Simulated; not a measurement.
Input:

```yaml
crystal:
  periodic: [false, false, false]
  atoms:
    - { symbol: Ga, position_ang: [0.0, 0.0, 0.0] }
    - { symbol: Cl, position_ang: [0.0, 0.0, 2.49] }
    - { symbol: O, position_ang: [1.5501, 0.0, -0.895] }
    - { symbol: H, position_ang: [1.85, -0.9519, -1.0499] }
    - { symbol: H, position_ang: [-1.3596, 0.0, -0.785] }
    - { symbol: H, position_ang: [0.0, 0.0, 4.16] }
magnetization:
  spin_polarized: true
  initial_magnetization: 1
basis:
  gaussian: { orbitals: def2-SVP }
hamiltonian:
  xc: cam_b3lyp
  dispersion: d4
relax:
  f_tol: 0.15
  max_steps: 25
  restrain:
    - { distance: [1, 5], at: 1.37, k: 30.0 }
    - { distance: [0, 1], at: 3.44, k: 30.0 }
```

Command:

```bash
$ dft run input.yaml --threads 4 --pin off --max-ram 5120MiB --backend cpu --events-out ev --progress --plain --runs-dir out
```

Hardware: 4 threads of Intel(R) Xeon(R) CPU @ 2.80GHz (Skylake/Cascade Lake) (shared host).

Question: Roughly how long does this run take, and how much memory?

Answer: 39 s, with a peak of 0.31 GiB, for 23 ionic steps.
